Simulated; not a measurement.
Values are calculated unless marked as measured or tabulated.
Question: Numerical settings for the neptunium ion Np+, [Rn] 5f4 6d1 7s1. Level of theory: scalar-relativistic Kohn-Sham, PBE, spin-polarised, spherical densities, point nucleus; open shells are filled with parallel spins first (spin-orbit coupling, left out, can overturn this in heavy ions) (a radial shooting solver on a logarithmic mesh with Libxc functionals). The defaults (mesh step 0.008 in ln r, mesh end at 40 bohr or more with all orbitals vanishing there, Anderson mixing 0.5 over 9 steps, residual threshold near 1e-9 with the energy settled to 1e-9 hartree or 1e-11 of itself, here a cap of 90 iterations) give E = -28767.196 hartree and 6d at -8.519 eV in 16 iterations. Run on one thread of a shared host, so times are rough (Arm Neoverse N1): 0.53 s of CPU time, 0.53 s wall, 16 iterations on 2686 mesh points. One setting is changed at a time: mesh step in ln r 0.02; mesh step in ln r 0.2; mesh step in ln r 0.003; residual threshold 0.001; residual threshold 1e-13; mixing 0.2; linear mixing, mixing 0.2; linear mixing, mixing 0.8; mixing history 3; iteration cap 5. Which runs fail to converge, and which converge to a wrong energy?

Answer: Not converged within the cap: mesh step in ln r 0.2; linear mixing, mixing 0.8; iteration cap 5. No run marked as converged misses the energy by more than 1 mhartree.
